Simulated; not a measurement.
All-electron atom: No2+ in [Rn] 5f14 (the NIST ground configuration).

Method: scalar-relativistic Kohn-Sham, LDA (Slater exchange, Perdew-Wang correlation), spin-unpolarised, spherical densities, finite nucleus; Fermi nuclear charge, rms radius 5.9 fm (estimated from 0.836 A^(1/3) + 0.57 fm); computed with a radial shooting solver on a logarithmic mesh with Libxc functionals.

Energy parts (Ry):
part                        energy
total                  -73047.0336
kinetic                 90232.7759
electron-nucleus      -188877.0393
Hartree                 26705.2949
exchange-correlation    -1108.0652

Orbitals (lengths in bohr, moments of r in powers of bohr):
orbital  occ.  eigenvalue (Ry)   <1/r>
1s          2        -11013.47   149.7
2s          2        -2146.745   35.36
2p          6        -1710.069   27.62
3s          2        -559.8271   12.88
3p          6        -441.3739   10.74
3d         10        -354.4798   9.831
4s          2        -151.3305   5.649
4p          6        -112.8075   4.811
4d         10        -79.71539   4.335
4f         14        -46.65413   3.996
5s          2        -35.82196   2.633
5p          6        -23.34241   2.221
5d         10        -11.89163   1.866
6s          2         -5.82842   1.105
6p          6         -3.02329  0.8322
5f         14         -1.55986   1.284
7s          0         -1.19264  0.4047
6d          0         -0.96553  0.4866
7p          0         -0.73313  0.3007
6f          0         -0.27782  0.1586

The highest occupied level is 5f at -21.223 eV. The electron density at the nucleus is 1.629e+07 e/bohr^3 (large components only). The density falls to 0.001 e/bohr^3 at r = 3.42 bohr.

Timing: the run behind this took 0.25 s of wall time on one thread (processor not recorded).
